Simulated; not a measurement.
Program: an electronic-structure code. Geometries: PBE0-D4/def2-TZVP. ΔE: electronic, gas phase. CBS: MP2 limit from def2 TZ/QZ plus the TZ coupled-cluster correction, frozen cores. This one scheme is used for every species. DFT in def2-TZVPP. B3LYP here is the variant with VWN-RPA as its local correlation; programs differ in this. def2 core potentials past Kr. For In outer-core shells are correlated without core-valence functions, which leaves a few kJ/mol of doubt a bond. One conformer a species, not always the lowest.

`C[O][In]([CH3])[O]C` + CH₃OH → `C[O][In]([O]C)[O]C` + CH₄  (ligand exchange at the In–C bond)

Q: Is it downhill or uphill in electronic energy at CCSD(T)/CBS, and by how much? (An estimate is asked.)

A: Computed: Downhill: ΔE = -25.8 kJ/mol.

Q: What do these levels give: PBE, B3LYP, HF/def2-SVP, CCSD/def2-TZVPP, MP2/def2-QZVPP, MP2/CBS(def2)? (Estimate.)

A: the program gave: PBE -24.4, B3LYP -27.4, HF/def2-SVP -32.1, CCSD/def2-TZVPP -22.2, MP2/def2-QZVPP -24.2, MP2/CBS(def2) -24.8 kJ/mol.

Largest T1 diagnostic among the species: 0.017.

In def2-TZVPP, CCSD(T) changes the Hartree–Fock value by +6.1 kJ/mol (the triples alone add −1.6 kJ/mol) and MP2 changes it by +7.1 kJ/mol. Leaving LDA and LC-ωPBE aside and taking each functional with its dispersion term where it has one, the values, not all of them listed here, spread over 15.2 kJ/mol, from B97M-V to PBE0-D4. LDA lies +11.1 kJ/mol from PBE without D4. From r2SCAN to r2SCAN0 (25 % exact exchange), in def2-TZVPP and without D4, ΔE moves by +7.6 kJ/mol.

Wall-clock times of runs on species here (5 to 16 atoms): CCSD(T)/def2-SVP single point (4 runs), 0.2 to 8 s each on 2 threads, plus one NVIDIA H100 GPU for 2 of the runs; PBE0-D4/def2-TZVP vibrational analysis (4 runs), 1.7 s to 5.5 min each on 2 threads, plus one NVIDIA H100 GPU for 2 of the runs. The processor was AMD EPYC 7R13 (where recorded). Some hosts and some GPUs were shared, and the program was a development build.
